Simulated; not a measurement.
# Nudged elastic band run: CH₆AlB₂Cl

Input:

```yaml
crystal:
  periodic: [false, false, false]
  atoms:
    - { symbol: B, position_ang: [0.102694, 2.39286, 1.608411] }
    - { symbol: Al, position_ang: [-0.314509, 0.383531, 1.037927] }
    - { symbol: Cl, position_ang: [-2.121808, -0.369077, 2.170467] }
    - { symbol: B, position_ang: [0.48618, -1.115721, -0.270874] }
    - { symbol: C, position_ang: [0.057687, -1.340466, -1.760844] }
    - { symbol: H, position_ang: [0.839055, 2.656713, 2.52916] }
    - { symbol: H, position_ang: [-0.38835, 3.337517, 1.036213] }
    - { symbol: H, position_ang: [1.36534, -1.828428, 0.169595] }
    - { symbol: H, position_ang: [0.880102, -0.90165, -2.374804] }
    - { symbol: H, position_ang: [-0.87838, -0.860548, -2.087401] }
    - { symbol: H, position_ang: [0.037488, -2.411732, -2.037251] }
basis:
  gaussian: { orbitals: "6-31G" }
hamiltonian:
  xc: pbe
  dispersion: d4
neb:
  order_check: false
  images: 7
  f_tol: 0.05
  max_iterations: 60
  initial_path: idpp
  final_atoms:
    - { symbol: B, position_ang: [0.15243663, 2.39482413, 1.67422696] }
    - { symbol: Al, position_ang: [-0.50163715, 0.5509699, 0.83113923] }
    - { symbol: Cl, position_ang: [-1.65019701, -0.63389726, 2.37888605] }
    - { symbol: B, position_ang: [-0.40376709, -0.48314936, -1.04594429] }
    - { symbol: C, position_ang: [0.60474928, -1.63162033, -1.38531245] }
    - { symbol: H, position_ang: [1.21851658, 2.50548339, 2.23294149] }
    - { symbol: H, position_ang: [-0.52680686, 3.39445006, 1.62629421] }
    - { symbol: H, position_ang: [-1.24818761, -0.21474888, -1.87583564] }
    - { symbol: H, position_ang: [0.02832481, -2.56835274, -1.18780995] }
    - { symbol: H, position_ang: [1.51802239, -1.69240542, -0.77079316] }
    - { symbol: H, position_ang: [0.87404504, -1.67855448, -2.45719345] }
```

Run as:

```bash
$ dft run input.yaml --threads 1 --pin off --max-ram 2048MiB --backend cpu --events-out ev --progress --plain --runs-dir out
```

Output, in part (warnings, iteration lines, the closing report on the highest movable image, with atoms numbered from 0):

```
NEB end point (image 0): max|allowed force component| = 1.152e-2 eV/Å (the criterion of neb.relax_end_points is 1.000e-2)
NEB end point (image 8): max|allowed force component| = 1.167e-2 eV/Å (the criterion of neb.relax_end_points is 1.000e-2)
NEB iter   1: max|band force component| = 8.540e-1 eV/Å  barrier→ = 0.2293 eV  barrier← = 0.2351 eV  Δτ_max = 0.1292 Å  (215 SCF iters)
NEB iter   2: max|band force component| = 5.316e-1 eV/Å  barrier→ = 0.1536 eV  barrier← = 0.1594 eV  Δτ_max = 0.0544 Å  (172 SCF iters)
NEB iter   3: max|band force component| = 1.248e-1 eV/Å  barrier→ = 0.1180 eV  barrier← = 0.1238 eV  CI = image 4  Δτ_max = 0.0486 Å  (164 SCF iters)
NEB iter   4: max|band force component| = 5.789e-2 eV/Å  barrier→ = 0.1128 eV  barrier← = 0.1186 eV  CI = image 4  Δτ_max = 0.1286 Å  (162 SCF iters)
NEB iter   5: max|band force component| = 1.217e-1 eV/Å  barrier→ = 0.1035 eV  barrier← = 0.1093 eV  CI = image 4  Δτ_max = 0.0648 Å  (162 SCF iters)
NEB iter   6: max|band force component| = 1.020e-1 eV/Å  barrier→ = 0.1001 eV  barrier← = 0.1059 eV  CI = image 4  Δτ_max = 0.0649 Å  (158 SCF iters)
NEB iter   7: max|band force component| = 6.971e-2 eV/Å  barrier→ = 0.0984 eV  barrier← = 0.1042 eV  CI = image 4  Δτ_max = 0.0646 Å  (159 SCF iters)
NEB iter   8: max|band force component| = 1.442e-1 eV/Å  barrier→ = 0.0979 eV  barrier← = 0.1037 eV  CI = image 4  Δτ_max = 0.0324 Å  (161 SCF iters)
NEB iter   9: max|band force component| = 2.123e-1 eV/Å  barrier→ = 0.0976 eV  barrier← = 0.1035 eV  CI = image 4  Δτ_max = 0.0162 Å  (160 SCF iters)
NEB iter  10: max|band force component| = 6.168e-2 eV/Å  barrier→ = 0.0974 eV  barrier← = 0.1033 eV  CI = image 4  Δτ_max = 0.0323 Å  (159 SCF iters)
NEB iter  11: max|band force component| = 3.710e-2 eV/Å  barrier→ = 0.0974 eV  barrier← = 0.1032 eV  CI = image 4  Δτ_max = 0.0000 Å  (320 SCF iters)
Total energy: -21591.75744145 eV, -793.4824505544 hartree
Atom 0 at    -0.817032     2.266581     1.159744 Å, force     0.004538     0.000875    -0.004177 eV/Å
Atom 1 at    -0.451288     0.169637     1.184342 Å, force    -0.000400     0.000066     0.002260 eV/Å
Atom 2 at    -0.962740    -0.626136     3.230543 Å, force    -0.000072    -0.001272     0.000583 eV/Å
Atom 3 at     0.261594    -1.326768    -0.227210 Å, force     0.001378     0.001811    -0.001645 eV/Å
Atom 4 at     0.745709    -1.008032    -1.679127 Å, force    -0.004479    -0.005636    -0.003247 eV/Å
Atom 5 at     0.030878     3.072706     1.467089 Å, force    -0.001959    -0.000373     0.000541 eV/Å
Atom 6 at    -1.888608     2.731887     0.846641 Å, force    -0.001621     0.000382     0.001675 eV/Å
Atom 7 at     0.333639    -2.471672     0.161769 Å, force    -0.000961    -0.000073     0.000607 eV/Å
Atom 8 at     1.861164    -1.043779    -1.627630 Å, force     0.001392     0.002078     0.001756 eV/Å
Atom 9 at     0.476230    -0.021921    -2.090811 Å, force     0.000779     0.000200     0.000776 eV/Å
Atom 10 at     0.475952    -1.799506    -2.404750 Å, force     0.001405     0.001941     0.000870 eV/Å
Dipole moment:     0.283782     0.158922    -0.848494 e Å
```

The run converged. A vibrational analysis at the climbing image gives one clearly imaginary mode, 62i cm⁻¹: a first-order saddle point. Limits of this set-up: no polarisation functions.

Final band (atoms are numbered from 1 in the order of the input):

| image | path coordinate (Å) | energy (eV) | dihedral Cl3–Al2–B4–H8 (°) |
| --- | --- | --- | --- |
| 0 | 0.00 | 0.000 | -92 |
| 1 | 0.93 | 0.009 | -76 |
| 2 | 1.86 | 0.041 | -52 |
| 3 | 2.79 | 0.080 | -27 |
| 4 | 3.72 | 0.097 | 0 |
| 5 | 4.64 | 0.079 | 28 |
| 6 | 5.57 | 0.039 | 54 |
| 7 | 6.50 | 0.006 | 75 |
| 8 | 7.42 | -0.006 | 94 |

Time of the run: 4 min on 1 thread of Arm Neoverse V2 (shared host), peak memory 0.24 GiB.
